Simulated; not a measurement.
Consider the redistribution: `C[O][Mo](=[O])([OH])=[S]` + `[OH][In]([SH])[Cl]` → `[O]=[Mo]([OH])([OH])=[S]` + `C[O][In]([SH])[Cl]`.

Gas-phase electronic energies from the program, PBE0-D4/def2-TZVP geometries. CCSD(T)/CBS adds triple-zeta CCSD(T) − MP2 to the extrapolated MP2 energy (def2 sets, frozen cores). Functionals use def2-TZVPP. def2 core potentials past Kr. For In, Mo outer-core shells are correlated without core-valence functions, which leaves a few kJ/mol of doubt a bond. One conformer a species, not always the lowest.

(1) Is it downhill or uphill in electronic energy at CCSD(T)/CBS, and by how much? (An estimate is asked.)

(2) What do these levels give: PBE0-D4, B2PLYP, PBE, r2SCAN, SCS-MP2/def2-QZVPP, CCSD/CBS(def2)? (Estimate.)

Largest T1 diagnostic among the species: 0.025, so the coupled-cluster value is less sure than usual.

Answers

(1) The calculation gave: Uphill: ΔE = +25.5 kJ/mol.

(2) Computed: PBE0-D4 24.9, B2PLYP 26.5, PBE 23.8, r2SCAN 24.4, SCS-MP2/def2-QZVPP 27.9, CCSD/CBS(def2) 24.0 kJ/mol.

Wall times of runs on species here: CCSD(T)/def2-TZVPP single point (4 runs), 6 s to 12 min each. They ran on 2 to 4 threads of various AMD EPYC and Arm Neoverse processors, plus one NVIDIA H100 GPU for one of the runs. Shared hosts and GPUs; development build.
